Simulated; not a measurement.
Isolated molecules relaxed with PBE0-D4/def2-TZVP; ΔE leaves out vibrations. CBS: MP2 limit from def2 TZ/QZ plus the TZ coupled-cluster correction, frozen cores. DFT in def2-TZVPP. B3LYP here is the variant with VWN-RPA as its local correlation; programs differ in this. def2 core potentials past Kr. For I, In outer-core shells are correlated without core-valence functions, which leaves a few kJ/mol of doubt a bond. One conformer a species, not always the lowest.

Reaction (formal exchange of groups at the In–O bond): `C[O][In]([O][SiH3])[N](C)C` + `OC(Cl)I` → `C[N](C)[In]([OH])[O][SiH3]` + `COC(Cl)I`

```json
{"level": "LDA (SPW92)", "ΔE (kJ/mol)": "-11.0", "difference from CCSD(T)/CBS": "4.5"}
{"level": "BLYP-D4", "ΔE (kJ/mol)": "-8.1", "difference from CCSD(T)/CBS": "7.4"}
{"level": "CAM-B3LYP-D4", "ΔE (kJ/mol)": "-13.1", "difference from CCSD(T)/CBS": "2.4"}
{"level": "PBE", "ΔE (kJ/mol)": "-7.7", "difference from CCSD(T)/CBS": "7.8"}
{"level": "BLYP", "ΔE (kJ/mol)": "-7.2", "difference from CCSD(T)/CBS": "8.3"}
{"level": "r2SCAN", "ΔE (kJ/mol)": "-9.1", "difference from CCSD(T)/CBS": "6.4"}
{"level": "B3LYP", "ΔE (kJ/mol)": "-9.3", "difference from CCSD(T)/CBS": "6.2"}
{"level": "CCSD(T)/def2-SVP", "ΔE (kJ/mol)": "-7.2", "difference from CCSD(T)/CBS": "8.3"}
{"level": "HF/def2-TZVPP", "ΔE (kJ/mol)": "-11.5", "difference from CCSD(T)/CBS": "4.0"}
{"level": "HF/CBS(def2)", "ΔE (kJ/mol)": "-11.6", "difference from CCSD(T)/CBS": "3.9"}
{"level": "CCSD(T)/CBS", "ΔE (kJ/mol)": "-15.5", "difference from CCSD(T)/CBS": "0"}
```

Largest T1 diagnostic among the species: 0.015.

From BLYP to BHLYP (50 % exact exchange), in def2-TZVPP and without D4, ΔE moves by −4.6 kJ/mol. Leaving LDA and LC-ωPBE aside and taking each functional with its dispersion term where it has one, the values, not all of them listed here, spread over 6.8 kJ/mol, from ωB97M-V to revPBE-D4. LDA lies −3.4 kJ/mol from PBE without D4.

CCSD(T)/CBS has its own doubt, a few kJ/mol and more with outer-core shells, so smaller differences from it don't rank the levels.

Wall-clock times of runs on species here (6 to 20 atoms): BLYP-D4/def2-TZVPP single point (4 runs), 2.1 to 3.5 s each on 2 to 4 threads, plus one NVIDIA H100 GPU for 2 of the runs; PBE-D4/def2-TZVPP single point (4 runs), 2.6 to 4.3 s each on 2 to 4 threads, plus one NVIDIA H100 GPU for 2 of the runs; B97M-V/def2-TZVPP single point (4 runs), 4.9 to 12 s each on 2 to 4 threads, plus one NVIDIA H100 GPU for 2 of the runs; PBE0-D4/def2-TZVP vibrational analysis (2 runs), 2 to 2.7 min each on 2 to 4 threads. They ran on AMD EPYC 7R13 or Arm Neoverse V1 (where recorded). Some hosts and some GPUs were shared with other jobs. The program was a development build.
